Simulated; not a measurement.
Consider the ligand exchange at a Ge–O bond: `[F][GeH]([Cl])[O][SiH3]` + `C=N` → `C=[N][GeH]([F])[Cl]` + silanol.

Gas-phase electronic energies from the program, PBE0-D4/def2-TZVP geometries. CCSD(T)/CBS is the MP2 limit (def2-TZVPP, def2-QZVPP) plus CCSD(T) − MP2 in def2-TZVPP, frozen cores. This one scheme is used for every species. Functionals use def2-TZVPP. For Ge outer-core shells are correlated without core-valence functions, which leaves a few kJ/mol of doubt a bond. Scalar relativity is left out up to krypton. Each species was taken in one conformer, which may not be the lowest.

Is it downhill or uphill in electronic energy at CCSD(T)/CBS, and by how much? (Estimate.)

The calculation gave: Uphill: ΔE = +10.0 kcal/mol.

What do these levels give: r2SCAN-D4, r2SCANh-D4, CAM-B3LYP-D4, revPBE, r2SCANh, BHLYP, LC-ωPBE, HF/def2-SVP, CCSD(T)/def2-SVP, MP2/def2-TZVPP, CCSD(T)/def2-TZVPP, MP2/CBS(def2)? (An estimate is asked.)

Computed: r2SCAN-D4 9.4, r2SCANh-D4 9.6, CAM-B3LYP-D4 10.5, revPBE 8.0, r2SCANh 9.5, BHLYP 10.7, LC-ωPBE 9.9, HF/def2-SVP 13.7, CCSD(T)/def2-SVP 13.1, MP2/def2-TZVPP 9.8, CCSD(T)/def2-TZVPP 10.7, MP2/CBS(def2) 9.2 kcal/mol.

What do rigid-rotor, harmonic-oscillator terms from PBE0-D4/def2-TZVP frequencies (298.15 K, 1 bar) make of the CCSD(T)/CBS value? (An estimate is asked.)

Computed: ΔZPE = -0.4 kcal/mol, ΔH = +9.3 kcal/mol, ΔS = -19 J/(mol·K), ΔG = +10.6 kcal/mol. Modes under 50 cm⁻¹ make the entropy rough.

Largest T1 diagnostic among the species: 0.012.

In def2-TZVPP, CCSD(T) changes the Hartree–Fock value by −2.0 kcal/mol (the triples alone add −0.5 kcal/mol) and MP2 changes it by −2.9 kcal/mol. From BLYP to BHLYP (50 % exact exchange), in def2-TZVPP and without D4, ΔE moves by +2.0 kcal/mol. At CCSD(T), def2-SVP lies +3.1 kcal/mol from the extrapolated value and def2-TZVPP +0.7 kcal/mol.

Wall times of runs on species here (5 to 9 atoms): PBE0-D4/def2-TZVPP single point (4 runs), 0.8 to 3.9 s each; CCSD(T)/def2-SVP single point (4 runs), 0.4 to 8 s each; MP2/def2-QZVPP single point (3 runs), 4.3 to 23 s each; PBE0-D4/def2-TZVP vibrational analysis (4 runs), 11 s to 2.5 min each. They ran on 2 to 4 threads of Arm Neoverse V1 or Intel Xeon 6975P-C (where recorded). Some hosts were shared, and the program was a development build.
